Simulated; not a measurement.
Dispersion coefficients C6 (hartree bohr^6) between ground-configuration atoms and ions, from the Casimir-Polder integral (3/pi) of alpha_A(iw) alpha_B(iw). All-electron calculation, scalar-relativistic Kohn-Sham, LDA (Slater exchange, VWN5 correlation), spin-polarised, spherical densities, finite nucleus; open shells are filled with parallel spins first (spin-orbit coupling, left out, can overturn this in heavy ions); Fermi nuclear charge, rms radius of each element as measured or else 0.836 A^(1/3) + 0.57 fm. Program: a radial shooting solver on a logarithmic mesh with Libxc functionals. Response by self-consistent Sternheimer equations with the Hartree and adiabatic LDA kernel, the relativistic mass of each level held fixed and spin-orbit coupling left out. For heavy and open-shell atoms this level of theory can miss by tens of per cent.

C6       Ac    Ac+   Ac2+   Ac3+   Ac4+   Ac5+   Ac6+
Ac     3361
Ac+    2106   1350
Ac2+   1195  779.5  459.4
Ac3+  371.1  261.2  167.2  79.62
Ac4+  300.1  212.1  136.7  66.40  55.51
Ac5+  244.3  173.4  112.4  55.54  46.54  39.11
Ac6+  199.3  141.9  92.58  46.45  39.01  32.85  27.66

Static polarisabilities (bohr^3): Ac ([Rn] 6d1 7s2) 183.3, Ac+ ([Rn] 7s2) 95.84, Ac2+ ([Rn] 7s1) 49.90, Ac3+ ([Rn]) 10.02, Ac4+ ([Hg] 6p5) 7.945, Ac5+ ([Hg] 6p4) 6.359, Ac6+ ([Hg] 6p3) 5.109. The combination rule 2 Ca Cb / ((alpha_b/alpha_a) Ca + (alpha_a/alpha_b) Cb) gives 211.4 for Ac5+-Ac, against 244.3 from the integral.

Cost: 7 timed runs behind this needed 1.6 to 2 s of wall time each (median 1.6 s), on one thread (processor not recorded).
